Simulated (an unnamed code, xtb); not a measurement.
One start, two levels: CH7ClSi2 (intended: SMILES C[Si@H]([SiH3])Cl), torsions set: H5-C1-Si2-Cl4 = 60 deg, Cl4-Si2-Si3-H9 = -60 deg.

```xyz
11

C      1.4216    -0.0134     0.8951
Si    -0.1618     0.7574     0.2772
Si    -1.2580    -0.7195    -0.9880
Cl     0.2866     2.4539    -0.8646
H      1.9696     0.7199     1.5217
H      2.0520    -0.3055     0.0303
H      1.1832    -0.9123     1.4997
H     -1.0003     1.1415     1.4222
H     -2.5037    -0.1100    -1.4762
H     -0.4159    -1.1012    -2.1313
H     -1.5730    -1.9109    -0.1860
```
Charge 0, spin multiplicity 1.

With GFN2-xTB (xtb 6.7.1) the first stationary point (minimum) lies 4.55 kcal/mol below the start; the intended bonds are there; point group C1.

Task: What does PBE0/def2-TZVP, restricted as run in the unnamed code give from the same start?

Result: The same connectivity: the first stationary point (minimum) lies 3.01 kcal/mol below the start; the intended bonds are there; point group C1.
Bond lengths (Å): C1–Si2 1.865, C1–H5 1.092, C1–H6 1.092, C1–H7 1.094, Si2–Si3 2.343, Si2–Cl4 2.073, Si2–H8 1.487, Si3–H9 1.486, Si3–H10 1.488, Si3–H11 1.490; angles (°): Si2–C1–H5 110.4, Si2–C1–H6 111.0, Si2–C1–H7 110.0, H5–C1–H6 108.5, H5–C1–H7 108.4, H6–C1–H7 108.4, C1–Si2–Si3 113.3, C1–Si2–Cl4 108.9, C1–Si2–H8 110.1, Si3–Si2–Cl4 107.5, Si3–Si2–H8 110.4, Cl4–Si2–H8 106.4, Si2–Si3–H9 110.3, Si2–Si3–H10 109.9 (the first ones only).  Bonds are judged by distance (1.2 times the sum of covalent radii, 1.32 for bridging hydrogen, 1.5 where pieces are held stiffly; atoms across a flat four-ring of two O, N, S or halogen bridges, and doubly bridged s-block atoms, are not joined).
